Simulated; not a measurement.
**Four-centre ligand exchange**

Start structure (CH7BOS, closed shell), relaxed at PBE0-D4/def2-TZVP:

B1  (0.440, -0.809, -0.629)
S2  (2.272, -0.931, -0.257)
H3  (0.128, -0.670, -1.778)
H4  (-0.156, -1.648, -0.001)
H5  (0.718, 0.767, 0.731)
O6  (0.007, 0.624, 0.084)
C7  (-1.294, 0.691, 0.678)
H8  (2.738, -0.147, -1.243)
H9  (-1.401, -0.071, 1.451)
H10  (-1.447, 1.690, 1.086)
H11  (-2.006, 0.503, -0.122)
(Å)

The step: BH₃S ([BH2][SH]) + CH₄O ([CH3][OH]) → CH₅BO ([BH2][O][CH3]) + H₂S; bonds formed: S2–H5; dative contacts that become bonds: B1–O6; bonds broken: B1–S2, H5–O6. Program: an electronic-structure code. Basis: def2-TZVPP and def2-QZVPP. Cores are frozen in the correlated methods. Extrapolation: Hartree–Fock as exp(−7.88 √X), correlation as X^−2.97. Energies below are by CCSD(T) at an estimated basis limit (MP2 extrapolated from triple and quadruple zeta, plus CCSD(T) − MP2 in triple zeta).

(1) What are the electronic barrier and the energy of the step, from the start structure to the end structure? (To be estimated.)

No T1 diagnostic of these runs exceeds 0.013.

Results:

(1) Computed: Barrier 18.26 kcal/mol; step energy -3.43 kcal/mol (downhill); reverse barrier, their difference, 21.69 kcal/mol. Barrier and step energy count from the start structure, the reverse barrier from the end structure.

The saddle point: One imaginary mode of 1041i cm⁻¹.
```tsv
pair	start (Å)	saddle (Å)	end (Å)
B1–O6	1.66	1.51	1.35
S2–H5	2.50	1.52	1.34
B1–S2	1.87	2.06	3.01
H5–O6	0.97	1.38	3.54
```

Zero-point energy (harmonic, PBE0-D4): ZPE is 54.21 kcal/mol at the start and 50.30 kcal/mol at the saddle, so the barrier goes from 18.26 to 14.35 kcal/mol.

Labels in which every atom is bracketed show which atoms are joined, not bond orders.

For scale, one of the runs: CCSD(T)/def2-TZVPP, 233 basis functions, launched by `dft run in.yaml --threads 4 --pin off --events-out ev --progress --plain --max-ram 9574MiB`. Hardware: 4 CPU threads of an Arm Neoverse N1, shared host. Wall time 2.2 min; peak host memory 4.2 GiB.
